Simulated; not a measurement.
All-electron atom: Ga+ in [Ar] 3d9 4s2 5s1 (not the ground configuration). Calculated with a radial shooting solver on a logarithmic mesh with Libxc functionals: scalar-relativistic Kohn-Sham, BP86, spin-polarised, spherical densities, finite nucleus; open shells are filled with parallel spins first; Fermi nuclear charge, rms radius 3.9973 fm.

Local quantities along the radius. ELF = 1/(1 + alpha^2) is the electron localisation function; alpha = (tau - tau_W)/tau_unif compares the Pauli kinetic energy density with that of the uniform gas (summed over spins); s = |grad rho|/(2 (3 pi^2)^(1/3) rho^(4/3)) is the reduced gradient; -r V(r) is the screened charge that the Kohn-Sham potential of spin up presents (atomic units); 4 pi r^2 rho is in e/bohr. tau is taken from the large components.

| r (bohr) | ELF | alpha | s | -r V(r) | 4 pi r^2 rho |
|---|---|---|---|---|---|
| 0.001871 | 1.000 | 0.01791 | 0.5232 | 30.82 | 0.9408 |
| 0.002516 | 1.000 | 0.01824 | 0.4908 | 30.73 | 1.609 |
| 0.003355 | 1.000 | 0.01909 | 0.4705 | 30.63 | 2.676 |
| 0.004511 | 1.000 | 0.02066 | 0.4594 | 30.48 | 4.434 |
| 0.006017 | 0.999 | 0.02322 | 0.4573 | 30.29 | 7.078 |
| 0.008089 | 0.999 | 0.02754 | 0.4642 | 30.04 | 11.08 |
| 0.01079 | 0.999 | 0.03462 | 0.4806 | 29.70 | 16.43 |
| 0.01451 | 0.998 | 0.04766 | 0.5095 | 29.25 | 23.26 |
| 0.01935 | 0.995 | 0.07234 | 0.5528 | 28.68 | 30.30 |
| 0.02601 | 0.984 | 0.1276 | 0.6167 | 27.93 | 36.06 |
| 0.03469 | 0.937 | 0.2591 | 0.6968 | 27.02 | 38.01 |
| 0.04664 | 0.729 | 0.6100 | 0.7653 | 25.86 | 35.43 |
| 0.06221 | 0.378 | 1.282 | 0.7016 | 24.48 | 31.32 |
| 0.08364 | 0.305 | 1.509 | 0.4299 | 22.80 | 31.46 |
| 0.1116 | 0.558 | 0.8900 | 0.2904 | 20.97 | 38.13 |
| 0.15 | 0.785 | 0.5240 | 0.3850 | 18.82 | 43.97 |
| 0.2 | 0.755 | 0.5691 | 0.5767 | 16.51 | 38.43 |
| 0.269 | 0.356 | 1.346 | 0.6835 | 13.97 | 25.43 |
| 0.3587 | 0.253 | 1.718 | 0.3182 | 11.44 | 21.07 |
| 0.4823 | 0.645 | 0.7424 | 0.2441 | 8.962 | 25.68 |
| 0.6433 | 0.773 | 0.5414 | 0.4455 | 6.703 | 24.29 |
| 0.8648 | 0.640 | 0.7493 | 0.7228 | 4.891 | 14.47 |
| 1.153 | 0.315 | 1.474 | 0.9839 | 3.687 | 6.305 |
| 1.551 | 0.220 | 1.884 | 1.008 | 2.917 | 2.783 |
| 2.068 | 0.432 | 1.146 | 1.233 | 2.444 | 1.407 |
| 2.781 | 0.107 | 2.893 | 1.874 | 2.033 | 0.5283 |
| 3.709 | 0.105 | 2.921 | 0.7804 | 1.830 | 0.2790 |
| 4.987 | 0.973 | 0.1662 | 0.9549 | 1.827 | 0.2826 |
| 6.651 | 1.000 | 0.01511 | 2.450 | 1.639 | 0.1373 |
| 8.942 | 1.000 | 0.002092 | 7.010 | 1.337 | 0.02046 |
| 11.93 | 1.000 | 0.0003536 | 25.61 | 1.218 | 0.0009156 |

On this mesh the ELF has minima near r = 0.072, 0.31, 1.3, 3.2 bohr, which separate the shells, and maxima near 0.17 (0.80), 0.64 (0.77), 2.1 (0.43).

Self-consistent cycle (total energy in hartree, residual of the potential): 1: -1941.041598, 4e+00; 2: -1942.693577, 2e+00; 3: -1943.202433, 5e-01; 4: -1943.209118, 3e-01; 5: -1943.218618, 2e-01; 6: -1943.224877, 7e-03; 7: -1943.224889, 3e-03; 8: -1943.224888, 5e-04; 9: -1943.224889, 3e-04; 10: -1943.224889, 2e-04; 11: -1943.224889, 5e-05; 12: -1943.224889, 8e-06; 13: -1943.224889, 7e-07; 14: -1943.224889, 4e-07; 15: -1943.224889, 4e-07; 16: -1943.224889, 2e-07; 17: -1943.224889, 1e-07; 18: -1943.224889, 4e-08; 19: -1943.224889, 1e-08; 20: -1943.224889, 2e-09.

The calculation behind this took 0.28 s (wall time) on one thread (processor not recorded).
